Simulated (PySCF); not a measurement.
Geometry (Å), atoms numbered from 1 in this order:
```xyz
15

Cu   -0.0670   -0.2574   -1.1133
C    -0.0160   -0.3749    0.7544
N     1.0520   -0.2601    1.5789
C     0.7167   -0.3836    2.9094
C    -0.6269   -0.5856    2.9370
N    -1.0366   -0.5748    1.6216
H     1.9866   -0.1029    1.2254
H     1.4416   -0.3192    3.7155
H    -1.3060   -0.7325    3.7716
H    -1.9899   -0.6982    1.3069
O    -0.1266   -0.2344   -2.9046
C    -0.0361    0.8526   -3.7273
H    -0.8894    1.5716   -3.6446
H    -0.0180    0.5487   -4.7998
H     0.8829    1.4746   -3.5871
```

Geometry: PBE0-D3(BJ)/def2-SVP; GIAO absolute shieldings from PySCF 2.14, gas phase, non-relativistic, averaged over equivalent atoms.

At PBE0/pcSseg-1 (pcSseg-2 on Cu) (227 basis functions, 2.1 min wall time on 1 thread of an Intel Xeon, shared host):
```json
{"atoms": "Cu1", "σ (ppm)": "744.9"}
{"atoms": "C2", "σ (ppm)": "0.9"}
{"atoms": "C4/C5", "σ (ppm)": "64.4"}
{"atoms": "C12", "σ (ppm)": "124.3"}
{"atoms": "N3/N6", "σ (ppm)": "63.4"}
{"atoms": "H7/H10", "σ (ppm)": "22.79"}
{"atoms": "H8/H9", "σ (ppm)": "24.37"}
{"atoms": "H13/H14/H15", "σ (ppm)": "27.22"}
{"atoms": "O11", "σ (ppm)": "337.5"}
```

Question: Estimate the result of repeating the calculation with B3LYP/pcSseg-1 (pcSseg-2 on Cu).

Answer: 
```json
{"atoms": "Cu1", "σ at B3LYP/pcSseg-1 (pcSseg-2 on Cu)": "694.4", "change": "-50.5"}
{"atoms": "C2", "σ at B3LYP/pcSseg-1 (pcSseg-2 on Cu)": "-6.5", "change": "-7.4"}
{"atoms": "C4/C5", "σ at B3LYP/pcSseg-1 (pcSseg-2 on Cu)": "59.0", "change": "-5.4"}
{"atoms": "C12", "σ at B3LYP/pcSseg-1 (pcSseg-2 on Cu)": "117.7", "change": "-6.6"}
{"atoms": "N3/N6", "σ at B3LYP/pcSseg-1 (pcSseg-2 on Cu)": "58.0", "change": "-5.4"}
{"atoms": "H7/H10", "σ at B3LYP/pcSseg-1 (pcSseg-2 on Cu)": "23.02", "change": "+0.23"}
{"atoms": "H8/H9", "σ at B3LYP/pcSseg-1 (pcSseg-2 on Cu)": "24.59", "change": "+0.22"}
{"atoms": "H13/H14/H15", "σ at B3LYP/pcSseg-1 (pcSseg-2 on Cu)": "27.25", "change": "+0.03"}
{"atoms": "O11", "σ at B3LYP/pcSseg-1 (pcSseg-2 on Cu)": "324.6", "change": "-12.9"}
```

The largest change is at Cu1 (Cu bonded to C, O). Cost: 227 basis functions, 80 s wall time on 1 thread of an Intel Xeon, shared host. The order of the carbon signals is the same at both levels.
